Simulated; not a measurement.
Q: The mean radii <r> (bohr) of the occupied orbitals of an atom or ion are listed with their occupations. Method: scalar-relativistic Kohn-Sham, PBE, spin-polarised, spherical densities, point nucleus; computed with a radial shooting solver on a logarithmic mesh with Libxc functionals.

orbital  occ.      <r>
1s down     1  0.01081
1s up       1  0.01081
2s up       1  0.04540
2s down     1  0.04540
2p up       3  0.04466
2p down     3  0.04466
3s up       1   0.1180
3s down     1   0.1180
3p up       3   0.1263
3p down     3   0.1263
3d up       5   0.1159
3d down     5   0.1159
4s up       1   0.2524
4s down     1   0.2524
4p up       3   0.2796
4p down     3   0.2796
4d up       5   0.2887
4d down     5   0.2887
4f up       7   0.2762
4f down     7   0.2762
5s up       1   0.5046
5s down     1   0.5047
5p up       3   0.5795
5p down     3   0.5795
5d up       5   0.6618
5d down     5   0.6616
6s up       1    1.080
6s down     1    1.075
6p up       3    1.378
6p down     3    1.365
5f up       7   0.8661
5f down     7   0.8595
7s up       1    2.935
7s down     1    3.087
6d up       4    2.327

Name the element and its charge. Open shells, if any, are filled with parallel spins first.

A: Z = 106, seaborgium, charge 0: Sg in [Rn] 5f14 6d4 7s2. The 1s radius gives Z: for a bare nucleus <r> = (2 gamma + 1)/(2Z) with gamma = sqrt(1 - (Z/c)^2), 0.0107 bohr for Z = 106, and screening makes it slightly larger (0.01081 here). The occupations add up to 106, and the charge is Z minus that.

Cost: the run behind this took 0.58 s of wall time on one thread (processor not recorded).
